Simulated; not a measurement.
Reactions of CH9AlNPSi, SMILES `C[SiH2]N[PH][AlH2]`.

Gas-phase electronic energies from the program, PBE0-D4/def2-TZVP geometries. CCSD(T)/CBS is the MP2 limit (def2-TZVPP, def2-QZVPP) plus CCSD(T) − MP2 in def2-TZVPP, frozen cores. This one scheme is used for every species. Functionals use def2-TZVPP. One conformer a species, not always the lowest.

| reaction | r2SCAN-D4 (kcal/mol) | PBE-D4 (kcal/mol) | ωB97X-V (kcal/mol) | HF/CBS(def2) (kcal/mol) | CCSD(T)/CBS(def2) (kcal/mol) |
| --- | --- | --- | --- | --- | --- |
| `C[SiH2]N[PH][AlH2]` + `[CH3][AlH][OH]` → `[CH3][AlH][O][SiH2]C` + `N[PH][AlH2]` | -13.6 | -11.6 | -13.7 | -18.2 | -13.3 |
| `C[SiH2]N[PH][AlH2]` + `CNC` → `C[SiH2]N(C)C` + `N[PH][AlH2]` | 2.4 | 2.2 | 2.3 | 3.7 | 2.5 |
| `C[SiH2]N[PH][AlH2]` + `[OH][AlH2]` → `C[SiH2][AlH][OH]` + `N[PH][AlH2]` | 12.5 | 9.1 | 13.3 | 16.3 | 13.9 |
| `C[SiH2]N[PH][AlH2]` + CH₃OH → `CO[SiH2]C` + `N[PH][AlH2]` | -8.9 | -7.5 | -8.9 | -11.0 | -8.2 |
| `C[SiH2]N[PH][AlH2]` + `SS` → `C[SiH2]SS` + `N[PH][AlH2]` | -2.3 | -3.6 | -1.4 | 0.9 | -1.5 |

Largest T1 diagnostic: 0.013, for `N[PH][AlH2]`.

Wall times of runs on species here: PBE0-D4/def2-TZVP vibrational analysis (11 runs), 11 s to 4.6 min each. They ran on 2 to 4 threads of various AMD EPYC, Arm Neoverse and Intel Xeon processors (where recorded), plus one NVIDIA H100 GPU for one of the runs. Some shared hosts and GPUs; development build.
